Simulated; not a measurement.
Reactions of CH₈OSi₃ (`O=C[SiH2][SiH2][SiH3]`).

Program: an electronic-structure code. Geometries: PBE0-D4/def2-TZVP. ΔE: electronic, gas phase. CBS: MP2 limit from def2 TZ/QZ plus the TZ coupled-cluster correction, frozen cores. This one scheme is used for every species. Functionals use def2-TZVPP. B3LYP here is the variant with VWN-RPA as its local correlation; programs differ in this. def2 core potentials past Kr. For Ge, Mg, Sn outer-core shells are correlated without core-valence functions, which leaves a few kJ/mol of doubt a bond. Scalar relativity is left out up to krypton. Each species was taken in one conformer, which may not be the lowest.

```json
{"reaction": "`O=C[SiH2][SiH2][SiH3]` + `C[S][GeH3]` → `[SiH3][SiH2][S][GeH3]` + `C[SiH2]C=O`", "B3LYP-D4 (eV)": "-1.09", "r2SCAN-D4 (eV)": "-1.10", "ωB97X-V (eV)": "-1.09", "CCSD(T)/CBS(def2) (eV)": "-1.14"}
{"reaction": "`O=C[SiH2][SiH2][SiH3]` + SiH₄ → `O=C[SiH2][SiH3]` + disilane", "B3LYP-D4 (eV)": "0.11", "r2SCAN-D4 (eV)": "0.09", "ωB97X-V (eV)": "0.11", "CCSD(T)/CBS(def2) (eV)": "0.11"}
{"reaction": "`O=C[SiH2][SiH2][SiH3]` + CH₃SH → `O=C[SiH2]CS` + disilane", "B3LYP-D4 (eV)": "0.13", "r2SCAN-D4 (eV)": "0.15", "ωB97X-V (eV)": "0.11", "CCSD(T)/CBS(def2) (eV)": "0.10"}
{"reaction": "`O=C[SiH2][SiH2][SiH3]` + `[OH][Zn][O][SiH3]` → `O=C[SiH2][Zn][OH]` + `[SiH3]O[SiH2][SiH3]`", "B3LYP-D4 (eV)": "-0.79", "r2SCAN-D4 (eV)": "-0.71", "ωB97X-V (eV)": "-0.71", "CCSD(T)/CBS(def2) (eV)": "-0.68"}
{"reaction": "`O=C[SiH2][SiH2][SiH3]` + `[SiH3][GeH2][GeH2][SiH2][GeH3]` → `[SiH3][SiH2][SiH2][GeH2][SiH2][GeH3]` + `O=[CH][GeH2][SiH3]`", "B3LYP-D4 (eV)": "0.18", "r2SCAN-D4 (eV)": "0.15", "ωB97X-V (eV)": "0.19", "CCSD(T)/CBS(def2) (eV)": "0.19"}
{"reaction": "`O=C[SiH2][SiH2][SiH3]` + `[OH][Mg][F]` → `[F][Mg][O][SiH3]` + `O=C[SiH2][SiH3]`", "B3LYP-D4 (eV)": "-1.10", "r2SCAN-D4 (eV)": "-1.07", "ωB97X-V (eV)": "-1.08", "CCSD(T)/CBS(def2) (eV)": "-1.13"}
{"reaction": "`O=C[SiH2][SiH2][SiH3]` + `ClC[SiH2][GeH3]` → `[SiH3][SiH2][SiH2][SiH2][GeH3]` + `O=CCCl`", "B3LYP-D4 (eV)": "-0.30", "r2SCAN-D4 (eV)": "-0.36", "ωB97X-V (eV)": "-0.33", "CCSD(T)/CBS(def2) (eV)": "-0.31"}
{"reaction": "`O=C[SiH2][SiH2][SiH3]` + `C#CCO` → `C#CCOC=O` + trisilane", "B3LYP-D4 (eV)": "-0.64", "r2SCAN-D4 (eV)": "-0.73", "ωB97X-V (eV)": "-0.68", "CCSD(T)/CBS(def2) (eV)": "-0.59"}
{"reaction": "`O=C[SiH2][SiH2][SiH3]` + `O[Si]S` → `[SiH3]O[Si]S` + `O=C[SiH2][SiH3]`", "B3LYP-D4 (eV)": "-0.93", "r2SCAN-D4 (eV)": "-0.86", "ωB97X-V (eV)": "-0.89", "CCSD(T)/CBS(def2) (eV)": "-0.91"}
{"reaction": "`O=C[SiH2][SiH2][SiH3]` + `[NH2][SnH3]` → `N[SiH2][SiH2][SiH3]` + `O=[CH][SnH3]`", "B3LYP-D4 (eV)": "-0.39", "r2SCAN-D4 (eV)": "-0.40", "ωB97X-V (eV)": "-0.35", "CCSD(T)/CBS(def2) (eV)": "-0.34"}
```

Largest T1 diagnostic: 0.017, for `O=C[SiH2][Zn][OH]`.

Wall times of runs on species here (4 to 20 atoms): PBE0-D4/def2-TZVPP single point (28 runs), 0.35 to 5.5 s each on 2 to 6 threads, plus one NVIDIA H100 GPU for 3 of the runs; r2SCAN-D4/def2-TZVPP single point (28 runs), 0.65 to 8 s each on 2 to 6 threads, plus one NVIDIA H100 GPU for 3 of the runs; PBE0-D4/def2-TZVP relaxation (28 runs), 2 s to 3.1 min each on 2 to 6 threads, plus one NVIDIA H100 GPU for 4 of the runs; PBE0-D4/def2-TZVP vibrational analysis (17 runs), 7.5 s to 2.4 min each on 2 to 4 threads. They ran on various AMD EPYC, Arm Neoverse and Intel Xeon processors (where recorded). Some hosts and some GPUs were shared, so the times are rough. The program was a development build.
